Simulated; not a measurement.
Consider the formal exchange of groups at the Si–C bond: `O=C[SiH](Cl)O[SiH3]` + `CC(C)F` → `F[SiH](Cl)O[SiH3]` + `CC(C)C=O`.

Calculated with an electronic-structure code (gas phase, PBE0-D4/def2-TZVP geometries, no zero-point term in ΔE). CBS: MP2 limit from def2 TZ/QZ plus the TZ coupled-cluster correction, frozen cores. Functionals use def2-TZVPP. Each species was taken in one conformer, which may not be the lowest.

`O=C[SiH](Cl)O[SiH3]`:

```xyz
11

O     1.396    0.085   -1.446
C     1.668   -0.688   -0.560
Si    0.366   -1.020    0.810
Cl    1.218   -0.366    2.554
O    -0.953   -0.182    0.429
Si   -1.471    1.159   -0.389
H     2.670   -1.174   -0.538
H     0.041   -2.452    0.973
H    -2.761    1.554    0.228
H    -0.492    2.262   -0.246
H    -1.683    0.822   -1.815
```

`CC(C)F`:

```xyz
11

C     1.085    0.343   -0.603
C     0.084   -0.568    0.061
C    -1.186    0.126    0.485
F     0.680   -1.120    1.196
H     1.999   -0.202   -0.844
H     0.671    0.750   -1.529
H     1.338    1.175    0.058
H    -0.151   -1.413   -0.596
H    -0.959    0.956    1.159
H    -1.850   -0.569    1.000
H    -1.711    0.523   -0.387
```

`F[SiH](Cl)O[SiH3]`:

```xyz
9

F     0.003   -1.375    2.113
Si   -0.130    0.097    1.541
Cl   -2.113    0.553    1.497
O     0.493    0.157    0.064
Si    0.322   -0.066   -1.559
H     0.581    1.015    2.437
H     1.485    0.572   -2.218
H     0.298   -1.518   -1.858
H    -0.939    0.566   -2.017
```

`CC(C)C=O`:

```xyz
13

C     1.094    0.528    0.685
C     0.171   -0.220   -0.275
C    -0.922   -0.994    0.433
C    -0.377    0.750   -1.286
O    -1.539    0.915   -1.532
H     1.604   -0.173    1.348
H     1.857    1.099    0.150
H     0.523    1.224    1.306
H     0.797   -0.911   -0.861
H    -1.555   -0.320    1.014
H    -1.565   -1.512   -0.279
H    -0.490   -1.731    1.114
H     0.401    1.345   -1.818
```

```tsv
level	ΔE (kJ/mol)
revPBE-D4	-208.7
r2SCAN-D4	-224.3
B97M-V	-227.0
r2SCANh-D4	-226.9
```

Task: What does CCSD(T)/CBS give? (Estimate.)

Result: The calculation gave: -230.3 kJ/mol. The listed levels differ from it by 21.6, 6.0, 3.3, 3.4 kJ/mol.

Largest T1 diagnostic among the species: 0.013.

From PBE to PBE0 (25 % exact exchange), in def2-TZVPP and without D4, ΔE moves by −10.1 kJ/mol. Leaving LDA and LC-ωPBE aside and taking each functional with its dispersion term where it has one, the values, not all of them listed here, spread over 24.7 kJ/mol, from PBE-QIDH to revPBE-D4. LDA lies −9.2 kJ/mol from PBE without D4.

CCSD(T)/CBS has its own doubt, a few kJ/mol and more with outer-core shells, so smaller differences from it don't rank the levels.

Wall-clock times of runs on species here (9 to 13 atoms): revPBE-D4/def2-TZVPP single point (4 runs), 1.9 to 3.2 s each; PBE-D4/def2-TZVPP single point (4 runs), 2 to 4.1 s each; r2SCAN-D4/def2-TZVPP single point (4 runs), 3.3 to 5.5 s each; r2SCANh-D4/def2-TZVPP single point (4 runs), 3.1 to 8 s each; PBE0-D4/def2-TZVP relaxation (4 runs), 16 to 85 s each; PBE0-D4/def2-TZVP vibrational analysis (4 runs), 1.8 to 3.4 min each. They ran on 2 to 4 threads of various AMD EPYC, Arm Neoverse and Intel Xeon processors (where recorded). Some hosts were shared, so the times are rough. The program was a development build.
